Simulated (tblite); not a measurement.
C6H8N (doublet state).
SMILES with atom numbers: `[CH2:1]=[CH:2]/[N:3]=[C:4]1\[CH:5][CH2:6][CH2:7]1` (hydrogens: H8, H9 on C1; H10 on C2; H11 on C5; H12, H13 on C6; H14, H15 on C7)

A start from a force field or distance geometry was refined with tblite 0.8.0, GFN2-xTB geometry optimisation, gas phase. Values at the start:

```tsv
coordinate	start
C1=C2	1.335 Å
C1–H8	1.086 Å
C1–H9	1.080 Å
C2–N3	1.419 Å
C2–H10	1.101 Å
N3=C4	1.293 Å
C4–C5	1.502 Å
C4–C7	1.505 Å
C5–C6	1.543 Å
C5–H11	1.115 Å
C6–C7	1.517 Å
C6–H12	1.115 Å
C7–H14	1.129 Å
C1–C2–N3	116.7°
C2–N3–C4	117.6°
N3–C4–C5	137.2°
N3–C4–C7	131.8°
C4–C5–C6	85.1°
C4–C7–C6	85.9°
C5–C4–C7	91.0°
C5–C6–C7	89.0°
C1–C2–N3–C4	-128°
N3–C4–C7–C6	-159°
C4–C5–C6–C7	22°
C5–C6–C7–C4	-22°
```

**Question.** How do these coordinates change at the GFN2-xTB level?

**Answer.** 
```csv
coordinate,GFN2-xTB (Å or °),change
C4–C5,1.384,-0.118
C2–N3,1.344,-0.075
C5–C6,1.492,-0.051
C7–H14,1.088,-0.041
C5–H11,1.075,-0.040
C6–C7,1.548,+0.031
C6–H12,1.091,-0.024
N3=C4,1.314,+0.021
C1=C2,1.348,+0.013
C1–H8,1.075,-0.011
C4–C7,1.512,+0.007
C2–H10,1.094,-0.007
C1–H9,1.075,-0.005
C4–C5–C6,93.4,+8.3
C1–C2–N3,120.5,+3.8
N3–C4–C7,128.4,-3.4
C2–N3–C4,120.8,+3.2
C5–C4–C7,92.8,+1.8
C5–C6–C7,87.3,-1.7
N3–C4–C5,138.8,+1.6
C4–C7–C6,86.4,+0.5
C1–C2–N3–C4,-177,-49
C4–C5–C6–C7,0,-22
C5–C6–C7–C4,0,+22
N3–C4–C7–C6,-179,-20
```

The energy falls by 137.1 kJ/mol over 90 L-BFGS steps, the largest force on an atom goes from 2.66 to 0.009 eV/Å, and the atoms move by 0.764 Å rms after alignment. The bond that changes most is C4–C5 (ends: carbon bonded to 2 C and N; carbon bonded to 2 C and H), which shortens by 0.118 Å. Bonds longer at the end by more than 0.005 Å: 4 of 15; shorter: 9. Among the dihedrals that turn most is C7–C4–C5–H11, from 86° to -176°. Rotational constants go from 8043, 1536, 1422 to 10313, 1444, 1288 MHz.

Its GFN2-xTB frequencies are all real (lowest 52 cm⁻¹).

One conformer stands for the species.

These are computed values.

Wall times with 15 atoms in the input: GFN2-xTB harmonic vibrations run, 0.42 s; GFN2-xTB geometry optimisation, 0.52 s. They ran on one thread of Arm Neoverse V1. Each time covers all that its run computed. The hosts were shared, so the times are rough.
